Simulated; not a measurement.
Neutral seaborgium inside a hard spherical wall (all orbitals vanish at R), configuration held at [Rn] 5f14 6d4 7s2 and not refilled when levels cross. All-electron calculation, scalar-relativistic Kohn-Sham, PBEsol, spin-polarised, spherical densities, finite nucleus; open shells are filled with parallel spins first (spin-orbit coupling, left out, can overturn this in heavy ions); Fermi nuclear charge, rms radius 5.97 fm (estimated from 0.836 A^(1/3) + 0.57 fm). Program: a radial shooting solver on a logarithmic mesh with Libxc functionals. Eigenvalues in eV for spin up, with the zero of energy where the potential of the charges vanishes at infinity; a dash marks a level that is unbound or too diffuse for the functional's potential to be trusted. A positive occupied level is held by the wall or, in an anion where self-interaction has pushed it up, behind a barrier. The pressure on the wall is -dE/dV.

[
 {"R (bohr)": "free", "E (hartree)": "-40445.3730", "kinetic (hartree)": "51230.113", "e(6p)": "-40.767", "e(5f)": "-29.540", "e(7s)": "-7.502", "e(6d)": "-4.419", "e(7p, empty)": "-1.379", "e(7d, empty)": "-", "pressure (GPa)": "0"},
 {"R (bohr)": "10", "E (hartree)": "-40445.3726", "kinetic (hartree)": "51230.117", "e(6p)": "-40.740", "e(5f)": "-29.513", "e(7s)": "-7.482", "e(6d)": "-4.396", "e(7p, empty)": "-1.242", "e(7d, empty)": "2.935", "pressure (GPa)": "0.00899"},
 {"R (bohr)": "7", "E (hartree)": "-40445.3598", "kinetic (hartree)": "51230.224", "e(6p)": "-40.239", "e(5f)": "-28.995", "e(7s)": "-7.089", "e(6d)": "-3.958", "e(7p, empty)": "-0.169", "e(7d, empty)": "7.255", "pressure (GPa)": "0.787"},
 {"R (bohr)": "6", "E (hartree)": "-40445.3264", "kinetic (hartree)": "51230.450", "e(6p)": "-39.432", "e(5f)": "-28.146", "e(7s)": "-6.388", "e(6d)": "-3.241", "e(7p, empty)": "1.310", "e(7d, empty)": "11.189", "pressure (GPa)": "3.85"},
 {"R (bohr)": "5", "E (hartree)": "-40445.2035", "kinetic (hartree)": "51231.142", "e(6p)": "-37.527", "e(5f)": "-26.102", "e(7s)": "-4.440", "e(6d)": "-1.460", "e(7p, empty)": "4.984", "e(7d, empty)": "19.111", "pressure (GPa)": "20.8"},
 {"R (bohr)": "4", "E (hartree)": "-40444.7168", "kinetic (hartree)": "51233.434", "e(6p)": "-33.257", "e(5f)": "-21.348", "e(7s)": "1.441", "e(6d)": "3.092", "e(7p, empty)": "15.178", "e(7d, empty)": "37.199", "pressure (GPa)": "135"},
 {"R (bohr)": "2.5", "E (hartree)": "-40437.7168", "kinetic (hartree)": "51263.057", "e(6p)": "-9.005", "e(5f)": "5.662", "e(7s)": "57.719", "e(6d)": "36.265", "e(7p, empty)": "97.462", "e(7d, empty)": "149.56", "pressure (GPa)": "5720"},
 {"R (bohr)": "2", "E (hartree)": "-40422.4675", "kinetic (hartree)": "51323.320", "e(6p)": "25.978", "e(5f)": "38.296", "e(7s)": "148.60", "e(6d)": "85.394", "e(7p, empty)": "213.40", "e(7d, empty)": "288.89", "pressure (GPa)": "32200"}
]

Cost: 8 timed runs behind this took 0.44 to 0.52 s of wall time each (median 0.46 s), on one thread (processor not recorded).
